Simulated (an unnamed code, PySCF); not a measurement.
B3LYP/LANL2DZ with its ECPs against CCSD(T) for [YF2]+. Each level is taken at its own relaxed geometries (PySCF for B3LYP/LANL2DZ with its ECPs; the unnamed code for the rest; where no basis is named, def2-TZVP with def2 ECPs; correlated levels with the program's default frozen cores; DFT functionals carry a dispersion term only where D3 is named; B3LYP without a tag has the VWN-RPA local term).

The structure compared is the lowest at CCSD(T) among those that both levels reach and that pass the checks made (modes over 15 cm⁻¹, clear bonding, no singlet with degenerate open orbitals and, where defined, T1 under 0.022 for singlets or 0.03 for open shells and <S²> within 0.1 of the pure value). Its geometry at CCSD(T):

```xyz
3

Y      0.5862     0.3425     0.1529
F     -0.6549     0.9463    -1.1932
F      0.0687    -1.2888     1.0404
```
Charge +1, spin multiplicity 1.

```tsv
quantity	B3LYP/LANL2DZ with its ECPs	r2SCANh	CAM-B3LYP	MP2	CCSD(T)	B3LYP/LANL2DZ with its ECPs − CCSD(T)
mean F–Y bond of the singlet (Å)	1.949	1.908	1.915	1.925	1.928	+0.021
highest mode of the singlet (cm⁻¹)	692	694	688	677	675	+17
harmonic zero-point energy of the singlet (kcal/mol)	2.17	2.18	2.16	2.13	2.12	+0.05
```

Singlets are restricted at B3LYP/LANL2DZ with its ECPs, MP2, CCSD(T). Singlets are unrestricted at r2SCANh, CAM-B3LYP. CCSD(T) started from a stationary point reached with r2SCANh/def2-TZVP with def2 ECPs; MP2 started from a stationary point reached with r2SCANh/def2-TZVP with def2 ECPs. Only some starts were tried; other isomers or loose complexes may lie lower. Multiplicity 3 is left out (unconverged or unlike at the two levels, or too high above the lowest end found). Modes are matched by rank, not by symmetry. 

CCSD(T) is a level with limits of its own, so these are differences from it and not errors. Differences are taken before rounding.
Like structures have the same bonds, angles within 12° and torsions within 30°; open shells and d-metal species must also agree within 0.045 Å and 12 % in the top mode, and such a diatomic may not be both longer by over 0.015 Å and stiffer by over 3 % at one level, to screen out the grossest mismatches of electronic state.
Spin–orbit coupling is left out, which matters for heavy atoms.
CCSD(T): Frozen orbitals beyond the core potentials: 2.
Bonds are judged by distance (1.2 times the sum of covalent radii, 1.32 for bridging hydrogen, 1.5 where pieces are held stiffly; atoms across a flat four-ring of two O, N, S or halogen bridges, and doubly bridged s-block atoms, are not joined).
